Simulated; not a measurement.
Calculated with an electronic-structure code (gas phase, PBE0-D4/def2-TZVP geometries, no zero-point term in ΔE). CBS: MP2 limit from def2 TZ/QZ plus the TZ coupled-cluster correction, frozen cores. def2 core potentials past Kr. For Ga, In outer-core shells are correlated without core-valence functions, which leaves a few kJ/mol of doubt a bond. Scalar relativity is left out up to krypton. Each species was taken in one conformer, which may not be the lowest.

Reaction (substitution at a C–In bond): `[CH3][In]([NH2])[Cl]` + `[CH3][Ga]([F])[SH]` → `C[S][Ga]([CH3])[F]` + `[NH2][InH][Cl]`

`[CH3][In]([NH2])[Cl]`:

Z-matrix (Å, degrees):
```
C
In 1 2.127
H 1 1.089 2 108.9
H 1 1.090 2 109.6 3 119.9
H 1 1.090 2 110.2 3 -120.4
N 2 2.004 1 133.3 3 -177.8
Cl 2 2.352 1 118.0 3 -4.5
H 6 1.009 2 117.4 1 -167.7
H 6 1.008 2 120.7 1 -27.8
```

`[CH3][Ga]([F])[SH]`:

Cartesian coordinates in Å:
```
C 0.386 0.694 0.929
Ga -0.422 0.054 -0.722
F -1.248 1.218 -1.750
S -0.507 -1.952 -1.599
H 1.120 1.467 0.695
H 0.874 -0.113 1.475
H -0.386 1.139 1.559
H 0.183 -2.507 -0.588
```

`C[S][Ga]([CH3])[F]`:

```xyz
11

C    -1.380   -1.256    0.804
S    -1.977    0.380    0.270
Ga   -0.124    1.259   -0.486
C     1.667    0.491   -0.554
F    -0.364    2.891   -1.101
H    -1.008   -1.841   -0.035
H    -0.610   -1.174    1.569
H    -2.239   -1.772    1.232
H     2.013    0.246    0.452
H     2.357    1.204   -1.005
H     1.664   -0.427   -1.144
```

`[NH2][InH][Cl]`:

Cartesian coordinates in Å:
```
N -0.722 0.251 -0.870
In 0.307 -0.059 0.810
Cl 1.836 -1.795 0.467
H -1.223 1.110 -1.031
H -0.357 -0.121 -1.733
H 0.160 0.613 2.357
```

| species | CCSD(T)/CBS(def2) energy (Eh) |
| --- | --- |
| `[CH3][In]([NH2])[Cl]` | -745.42540 |
| `[CH3][Ga]([F])[SH]` | -2462.06172 |
| `C[S][Ga]([CH3])[F]` | -2501.31492 |
| `[NH2][InH][Cl]` | -706.15182 |

(1) Work out ΔE.

Largest T1 diagnostic among the species: 0.014.

## Answers

(1) ΔE = (-2501.31492) + (-706.15182) − (-745.42540) − (-2462.06172) = 0.02038 Eh = +0.55 eV.

The D4 term adds −0.04 eV with B3LYP and −0.02 eV with PBE0; it sums over pairs of atoms, weighted by their polarisabilities, and B3LYP, whose exchange is more repulsive, gets the larger term. Leaving LDA and LC-ωPBE aside and taking each functional with its dispersion term where it has one, the values, not all of them listed here, spread over 0.11 eV, from revPBE-D4 to B2PLYP. LDA lies −0.04 eV from PBE without D4. In def2-TZVPP, CCSD(T) changes the Hartree–Fock value by +0.09 eV (the triples alone add +0.00 eV) and MP2 changes it by +0.13 eV.

B3LYP here is the variant with VWN-RPA as its local correlation; programs differ in this.

Wall times of runs on species here (6 to 11 atoms): revPBE-D4/def2-TZVPP single point (4 runs), 0.9 to 3 s each on 2 to 4 threads; PBE-D4/def2-TZVPP single point (4 runs), 1.1 to 4.2 s each on 2 to 4 threads; LC-wPBE/def2-TZVPP single point (3 runs), 1.2 to 2.3 s each on 4 threads; PBE0-D4/def2-TZVP relaxation (4 runs), 12 to 90 s each on 2 to 4 threads; CCSD(T)/def2-TZVPP single point (4 runs), 56 s to 2.1 min each on 2 to 4 threads; PBE0-D4/def2-TZVP vibrational analysis (4 runs), 76 s to 2.1 min each on 2 to 4 threads. They ran on AMD EPYC 9R45 or Arm Neoverse V1 (where recorded). Some hosts were shared, so the times are rough. The program was a development build.
